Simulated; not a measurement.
System: CH2N (charge 0, doublet). SMILES: [CH]=N
Coordinates optimised at B3LYP-D3(BJ)/def2-TZVP:
```
C
N 1 1.2170
H 2 1.0264 1 122.80
H 1 1.0983 2 134.02 3 0.00
```
Charge 0, spin multiplicity 2.

Wanted: atomisation energy, in kcal/mol. Terms: 6-31G* and kin with 6d, 5d where marked; open shells spin-unrestricted; spin-orbit terms left out; non-relativistic; atomisation electronic, to ground-state atoms; dispersion terms only where a functional's name holds one. First-principles rows: single points at B3LYP-D3(BJ) geometries.

| species | coefficient | E at B3LYP/6-31G*, Eh | E at wB97M-V/def2-TZVPD, Eh |
|---|---|---|---|
| [CH]=N (CH2N) | -1 | -93.95633 | -93.95807 |
| C atom | +1 | -37.84628 | -37.84643 |
| H atom | +2 | -0.50027 | -0.49411 |
| N atom | +1 | -54.58449 | -54.59266 |

 1 Eh = 627.5095 kcal/mol.

### Question
Work the quantity out at each level.

### Answer

- B3LYP/6-31G*: the sum of coefficient times E is 0.52502 Eh, or 329.46 kcal/mol. Result: 329.5 kcal/mol.
- wB97M-V/def2-TZVPD: the sum of coefficient times E is 0.53076 Eh, or 333.06 kcal/mol. Result: 333.1 kcal/mol.
